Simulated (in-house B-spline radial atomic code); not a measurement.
Atomic self-consistent-field run: the potassium ion K⁴⁺. Computed with a B-spline radial code for spherical atoms: scalar-relativistic (X2C) wB97X, spin-polarised, spherical fractional occupations, Fermi nucleus of rms radius 3.4349 fm.

Command:
```bash
python run_scf.py task.json out
```
Settings (nuclear radius in fm, mass in u):
```
Z                19
configuration    [Ne] 3s2 3p3
hamiltonian      x2c
method           wb97x
spin_polarised   True
nucleus          fermi
rms_radius       3.4349
atomic_mass      38.96371
speed_of_light   137.035999084
```

Output (hartree, bohr):
```
 radial grid: 67 intervals, B-splines of order 8, outer radius 14.6809 bohr

 iter        energy (Eh)    residual
    1        -594.726234    2.92e-01
    2        -596.867988    1.18e-01
    3        -596.992000    4.20e-02
    4        -597.008615    1.61e-02
    5        -597.011172    4.44e-03
    6        -597.011360    4.12e-04
    7        -597.011361    3.92e-05
    8        -597.011361    3.53e-06
    9        -597.011361    3.85e-07
   10        -597.011361    5.20e-07
   11        -597.011361    2.87e-08

 total energy                      -597.01136
 kinetic                             601.2680
 electron-nucleus                  -1387.9811
 Hartree                             221.6950
 exact exchange                       -7.0358
 exchange-correlation                -24.9574

 orbital      occ     eigenvalue          <r>       <r^2>       <1/r>     <1/r^3>       r_max
 1s up      1.000      -132.7289    0.0807901  0.00879402     18.8629           -     0.05276
 1s down    1.000      -132.6923    0.0807691  0.00878912     18.8666           -     0.05275
 2s up      1.000       -15.7222     0.385892    0.176548     3.83503           -      0.3171
 2s down    1.000       -15.6959     0.385667    0.176137      3.8325           -      0.3175
 2p up      3.000       -12.9830     0.348763    0.150687      3.7161     156.787       0.262
 2p down    3.000       -12.9349     0.349093    0.150801     3.71038      156.12      0.2627
 3s up      1.000        -3.5910       1.1643     1.54561     1.19872           -       1.037
 3s down    1.000        -3.3422      1.18222     1.59981      1.1834           -       1.035
 3p up      3.000        -2.8735      1.22918     1.74369      1.1021     19.5049       1.078
```

Radii and densities under X2C are those of the two-component orbitals, without the picture-change correction, which makes inner s shells of heavy atoms about 5 % too small.

Timing: the run behind this needed 0.39 s of wall time on one thread (processor not recorded).
